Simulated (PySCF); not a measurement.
Compound: C7H6N2.
Geometry (GFN2-xTB, Å), atoms numbered from 1 in this order:
```xyz
15
C7H6N2 angstrom
C      1.9119    0.5373    0.0240
C      1.7536   -0.8709   -0.0639
C      0.5173   -1.4243   -0.0926
N     -0.5805   -0.6203   -0.0369
C     -1.9051   -0.8940   -0.0478
N     -2.6293    0.1976    0.0223
C     -1.7728    1.2317    0.0819
C     -0.4666    0.7711    0.0479
C      0.8182    1.3460    0.0792
H      2.9075    0.9513    0.0465
H      2.6247   -1.5043   -0.1082
H      0.3375   -2.4867   -0.1586
H     -2.3013   -1.8878   -0.1063
H     -2.1219    2.2423    0.1446
H      0.9023    2.4192    0.1460
```

Structure optimised with GFN2-xTB, isolated species.

Masses are those of the commonest isotopes; rigid-rotor values at the optimised geometry. 

(1) Give the principal moments of inertia and the rotational constants in MHz.

(2) What kind of rotor is it?

(3) What does the inertial defect say?

Results:

(1) Ia = 122.85, Ib = 295.95, Ic = 418.80 u·Å²; 505379 MHz·u·Å²/I gives A = 4114, B = 1708, C = 1207 MHz.

(2) An asymmetric top: κ = (2 × 1708 − 4114 − 1207)/(4114 − 1207) = -0.66.

(3) Planar: Δ = Ic − Ia − Ib = 0.00 u·Å². For a rigid frame Δ = −2 Σ m c², so it vanishes when all atoms lie in the ab plane; here none is more than 0.01 Å from it.

Whether it is a minimum is left open (no frequencies). Zero-point vibration and centrifugal distortion are left out.

All values are computed, not measured.

The B3LYP/pcJ-1 indirect spin-spin coupling run behind this (15 atoms in its input) needed 47 s (wall time) on one thread (processor not recorded).
